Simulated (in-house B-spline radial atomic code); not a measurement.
## At XL (At39+): [Kr] 4d10

Method: Dirac-Kohn-Sham LDA VWN5, spherical fractional occupations, Fermi nucleus of rms radius 5.53912 fm. Calculated with a radial B-spline atomic code at the basis-set limit.

Effective charges: Z_r = [3n² - l(l+1)]/(2<r>) from the radius, Z_e = n√(-2ε) from the energy, and Slater's rules. Values are occupation-weighted means over j. An effective charge above Z reflects the relativistic contraction of the inner shells.

```csv
shell,electrons,ε (eV),<r> (bohr),Z_r,Z_e,Slater
1s,2,-97237,0.0153,98.03,84.54,84.70
2s,2,-18962,0.06364,94.27,74.66,80.85
2p,6,-16580,0.05819,85.93,69.82,80.85
3s,2,-5858.8,0.1646,82.03,62.25,73.75
3p,6,-5169.3,0.1661,75.27,58.48,73.75
3d,10,-4416.6,0.1516,69.27,54.05,63.85
4s,2,-2469.3,0.3413,70.32,53.89,57.25
4p,6,-2221,0.3557,64.66,51.11,57.25
4d,10,-1931.8,0.3589,58.51,47.66,45.85
```

The least bound orbital is 4d5/2 at -1917 eV, while the most diffuse is 4p3/2 (<r> = 0.3646 bohr against 0.3619 bohr): energy order and size order differ.

Spin-orbit splittings of the orbital energies (j = l + 1/2 above j = l - 1/2 when positive): 2p 2596 eV, 3p 592.8 eV, 3d 124.7 eV, 4p 178 eV, 4d 36.41 eV.

For the 1s electron the small component carries 10.6 % of the norm, the zero-frequency Breit interaction raises the level by 388.1 eV, self-energy by 255.6 eV, and vacuum polarisation lowers it by 57.11 eV.

The run behind this took 1.1 s of wall time on one thread (processor not recorded).
